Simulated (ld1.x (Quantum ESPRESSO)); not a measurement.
## Configuration tests for copper (PAW)

- Element: copper
- Generator: ld1.x (Quantum ESPRESSO) 7.5
- Type: PAW
- Functional: LDA (PZ)
- Relativity: scalar-relativistic
- Frozen core: [Ne]
- Valence charge: 19
- Reference configuration: 3s2 3p6 3d10 4s0.5 4p0.5
- Partial waves: 3s (bound): rcut 0.95, rcutus 1.15 bohr; 4s (bound): rcut 0.95, rcutus 1.15 bohr; 3p (bound): rcut 1.25, rcutus 1.50 bohr; 4p (bound): rcut 1.25, rcutus 1.50 bohr; 3d (bound): rcut 0.95, rcutus 1.00 bohr; 3d channel at 0.75 Ry: rcut 0.95, rcutus 1.00 bohr
- Local potential: all-electron potential smoothed inside 1.05 bohr (lloc = -1)
- Core correction: Bessel-smoothed model core inside 0.85 bohr
- Augmentation charge: BG, radius 0.80 bohr

Energies are relative to the spin-unpolarised reference configuration 3s2 3p6 3d10 4s0.5 4p0.5; without spin polarisation the order of configurations can differ from experiment. Spin-polarised rows fill each open shell by Hund’s rule, majority spin first.

Its overlap operator is not positive definite in a basis up to 400 Ry (lowest eigenvalue p -44.80), so the file is unfit for use: the generalised eigenproblem breaks down once the basis is large enough, and its test numbers describe a broken file.

| valence configuration | charge | ΔE all-electron (eV) | error AE − PS (meV) |
| --- | --- | --- | --- |
| 3s2 3p6 3d10 4s1 4p0 | 0 | -2.077 | -1.5 |
| 3s2 3p6 3d10 4s0 4p0 | +1 | 6.358 | +3.9 |
| 3s2 3p6 3d9 4s0 4p0 | +2 | 28.044 | -40 |
| 3s2 3p6 3d10 4s0 4p1 | 0 | 2.180 | +13 |
| 3s2 3p6 3d8 4s0 4p0 | +3 | 67.408 | -222 |
| 3s2 3p6 3d9 4s2 4p0 | 0 | -0.074 | +3.4 |
| 3s2 3p5 3d10 4s1 4p0 | +1 | 77.388 | +73 |
| 3s2 3p6 3d10 4s0.5 4p0.5 (spin-polarised) | 0 | -0.145 | 0.0 |
| 3s2 3p6 3d10 4s1 4p0 (spin-polarised) | 0 | -2.261 | -1.4 |

Levels in the configuration 3s2 3p6 3d10 4s1 4p0:

| level | all-electron (eV) | pseudo (eV) |
| --- | --- | --- |
| 3s | -114.151 | -114.183 |
| 3p | -72.032 | -72.013 |
| 3d | -5.324 | -5.332 |
| 4s | -4.865 | -4.863 |

These tests converged, but a pseudo level misses the all-electron one widely, so the file describes the atom poorly there or has found another state: 3s2 3p6 3d9 4s0 4p0: empty 4p by 2.8 eV (a node warning on the way).

The ghost test of this file was not conclusive.

Time and hardware: the calculation behind this took 2.2 s of wall time on one thread (processor not recorded).
